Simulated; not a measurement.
Geometry optimisation, RKS PBE0/def2-SVP.

input.yaml

```yaml
crystal:
  periodic: [false, false, false]
  atoms:
    - { symbol: O, position_ang: [0.9029, -2.0965, 0.46] }
    - { symbol: C, position_ang: [0.3718, -0.9524, 0.2347] }
    - { symbol: Si, position_ang: [1.0767, 0.537, 0.6961] }
    - { symbol: Si, position_ang: [-1.0558, -0.6652, -0.5578] }
    - { symbol: Cl, position_ang: [-0.947, 0.1972, -2.4345] }
    - { symbol: H, position_ang: [0.3666, 1.319, 1.7506] }
    - { symbol: H, position_ang: [1.5017, 1.4804, -0.382] }
    - { symbol: H, position_ang: [-2.1247, 0.1234, 0.1772] }
basis:
  gaussian: { orbitals: def2-SVP }
hamiltonian:
  xc: pbe0
relax:
  f_tol: 0.015
  max_steps: 40
```

Run as:

```bash
$ dft run input.yaml --threads 2 --pin off --max-ram 3072MiB --backend cpu --events-out ev --progress --plain --runs-dir out
```

Question: Where does it end, and by what steps?

Answer: The run ended unconverged. After 39 steps the energy has fallen by 2.945 eV; H8 moved furthest, 1.84 Å. The start is strongly strained (largest force component 9 eV/Å), so its close contacts needn't be bonds. Parted: Si4–H8 (1.52 → 3.72 Å). Joined: Si3–H8 (3.27 → 1.50 Å).

```json
{"step": "0", "energy less start (eV)": "0.0000", "largest force component (eV/Å)": "8.814", "accepted": "yes"}
{"step": "2", "energy less start (eV)": "-1.7276", "largest force component (eV/Å)": "1.383", "accepted": "yes"}
{"step": "4", "energy less start (eV)": "-1.9621", "largest force component (eV/Å)": "0.484", "accepted": "yes"}
{"step": "6", "energy less start (eV)": "-1.9993", "largest force component (eV/Å)": "0.223", "accepted": "yes"}
{"step": "8", "energy less start (eV)": "-2.0112", "largest force component (eV/Å)": "0.157", "accepted": "yes"}
{"step": "10", "energy less start (eV)": "-2.0155", "largest force component (eV/Å)": "0.058", "accepted": "yes"}
{"step": "12", "energy less start (eV)": "-2.0204", "largest force component (eV/Å)": "0.109", "accepted": "yes"}
{"step": "14", "energy less start (eV)": "-2.0232", "largest force component (eV/Å)": "0.109", "accepted": "yes"}
{"step": "16", "energy less start (eV)": "-2.0569", "largest force component (eV/Å)": "0.967", "accepted": "yes"}
{"step": "18", "energy less start (eV)": "-2.4768", "largest force component (eV/Å)": "0.776", "accepted": "yes"}
{"step": "20", "energy less start (eV)": "-2.5952", "largest force component (eV/Å)": "0.231", "accepted": "yes"}
{"step": "22", "energy less start (eV)": "-2.6427", "largest force component (eV/Å)": "0.294", "accepted": "yes"}
{"step": "24", "energy less start (eV)": "-2.6838", "largest force component (eV/Å)": "0.332", "accepted": "yes"}
{"step": "26", "energy less start (eV)": "-2.6909", "largest force component (eV/Å)": "0.069", "accepted": "yes"}
{"step": "28", "energy less start (eV)": "-2.6916", "largest force component (eV/Å)": "0.028", "accepted": "yes"}
{"step": "30", "energy less start (eV)": "-2.6932", "largest force component (eV/Å)": "0.074", "accepted": "yes"}
{"step": "32", "energy less start (eV)": "-2.7036", "largest force component (eV/Å)": "0.411", "accepted": "yes"}
{"step": "34", "energy less start (eV)": "-2.7398", "largest force component (eV/Å)": "1.130", "accepted": "yes"}
{"step": "36", "energy less start (eV)": "-2.8287", "largest force component (eV/Å)": "0.510", "accepted": "yes"}
{"step": "38", "energy less start (eV)": "-2.8925", "largest force component (eV/Å)": "1.096", "accepted": "yes"}
{"step": "39", "energy less start (eV)": "-2.9453", "largest force component (eV/Å)": "0.267", "accepted": "yes"}
```

```xyz
8
Properties=species:S:1:pos:R:3
O 0.818 -1.856 0.232
C 0.042 -0.908 0.137
Si 0.311 0.906 0.712
Si -1.235 -1.795 -1.017
Cl -0.908 -0.463 -2.647
H 0.821 0.934 2.125
H 1.282 1.576 -0.202
H -1.038 1.549 0.604
```

The run took 86 s on 2 threads of Intel(R) Xeon(R) Platinum 8375C CPU @ 2.90GHz (Ice Lake) (shared host), peak memory 0.22 GiB.
